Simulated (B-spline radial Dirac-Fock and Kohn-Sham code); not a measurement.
Model: Dirac-Fock orbitals of the configuration average with a finite nucleus. Program: a radial B-spline solver.

Question: This computed X-ray form factor belongs to an atom or ion in its tabulated ground configuration. Which?

| sin θ/λ (Å⁻¹) | f₀ |
| --- | --- |
| 0.2 | 10.614 |
| 0.35 | 8.875 |
| 0.6 | 6.624 |
| 1.1 | 3.457 |
| 1.6 | 1.949 |
| 1.8 | 1.675 |
| 3 | 1.072 |
| 3.5 | 0.920 |
| 4 | 0.777 |

Answer: Cl⁵⁺, with 12 electrons in [Ne] 3s2. f₀ tends to the number of electrons as s goes to zero, which the first rows give only roughly, and the rate of fall reflects the nuclear charge, 17.

Question: This computed X-ray form factor belongs to an atom or ion in its tabulated ground configuration. Which?

```
sin θ/λ (Å⁻¹)      f₀
         0.07  61.692
         0.27  57.679
         0.41  52.805
         0.51  48.776
         0.78  37.768
         1.19  25.291
         2.25  13.929
         2.79  11.337
         5.27   4.995
```

Answer: Pb²⁰⁺, with 62 electrons in [Kr] 4d10 4f14 5s2. f₀ tends to the number of electrons as s goes to zero, which the first rows give only roughly, and the rate of fall reflects the nuclear charge, 82.

Question: This computed X-ray form factor belongs to an atom or ion in its tabulated ground configuration. Which?

```
sin θ/λ (Å⁻¹)      f₀
         0.05  64.901
         0.15  64.120
          0.3  61.607
         0.45  57.806
          0.6  53.180
            1  40.129
          1.2  34.443
          1.4  29.640
            4  10.164
```

Answer: Fm³⁵⁺, with 65 electrons in [Kr] 4d10 4f14 5s2 5p3. f₀ tends to the number of electrons as s goes to zero, which the first rows give only roughly, and the rate of fall reflects the nuclear charge, 100.
